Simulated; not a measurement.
Reactions of C$_{2}$HF$_{3}$ (`FC=C(F)F`).

Isolated molecules relaxed with PBE0-D4/def2-TZVP; ΔE leaves out vibrations. CCSD(T)/CBS adds triple-zeta CCSD(T) − MP2 to the extrapolated MP2 energy (def2 sets, frozen cores). This one scheme is used for every species. Double bonds are as drawn, so ΔE can hold a change between cis and trans. DFT in def2-TZVPP. One conformer a species, not always the lowest.

```
                                 reaction  CCSD(T)/CBS(def2) (kJ/mol)
     `FC=C(F)F` + HCl → `FC(F)=CCl` + H–F                         -39
        `FC=C(F)F` + H₂ → `F/C=C/F` + H–F                        -100
  `FC=C(F)F` + `CC` → `CC/C(F)=C\F` + H–F                           ?
`FC=C(F)F` + `FCF` → `FC(F)=CC(F)F` + H–F                         -98
```

**Question.** Fill in the missing values. (An estimate is asked.)

**Answer.** The calculation gave: `FC=C(F)F` + `CC` → `CC/C(F)=C\F` + H–F: -68.4 kJ/mol.

Largest T1 diagnostic: 0.013, for `FC=C(F)F`.

Wall-clock times of runs on species here: PBE0-D4/def2-TZVP vibrational analysis (10 runs), 0.15 s to 2.5 min each. They ran on 2 to 4 threads of Arm Neoverse V1 or Intel Xeon Platinum 8488C (where recorded). Some shared hosts; development build.
